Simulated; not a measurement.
Final energies of diboron tetrachloride in kcal/mol relative to the state "singlet", each level at its own relaxed geometry (unnamed code in def2-TZVP; open shells unrestricted; singlets unrestricted at PBE, unrestricted at r2SCAN, unrestricted at B3LYP (VWN5), unrestricted at PBE0). Multiplicity 5 is not shown (unconverged, doubtful, dissociated or too high). An optimiser finds the nearest stationary point, so a lower structure may exist.

The multiplicity alone is fixed; the levels may sit in different spatial states of the open shells.

The structure taken as zero, at PBE0/def2-TZVP:

```xyz
6

Cl    -1.6941    -1.2293     0.9181
B     -0.8367    -0.0786    -0.0693
Cl    -1.7185     0.9091    -1.2012
B      0.8367     0.0785     0.0695
Cl     1.8930    -0.8924    -0.9185
Cl     1.5196     1.2128     1.2014
```
Charge 0, spin multiplicity 1.

| state | ends at PBE0 as | PBE | r2SCAN | B3LYP (VWN5) | PBE0 |
|---|---|---|---|---|---|
| triplet | bonds of the start (D2h) | 65.8 | 66.6 | 74.7 | 72.1 |
| singlet | bonds of the start (D2d) | 0.0 | 0.0 | 0.0 | 0.0 |
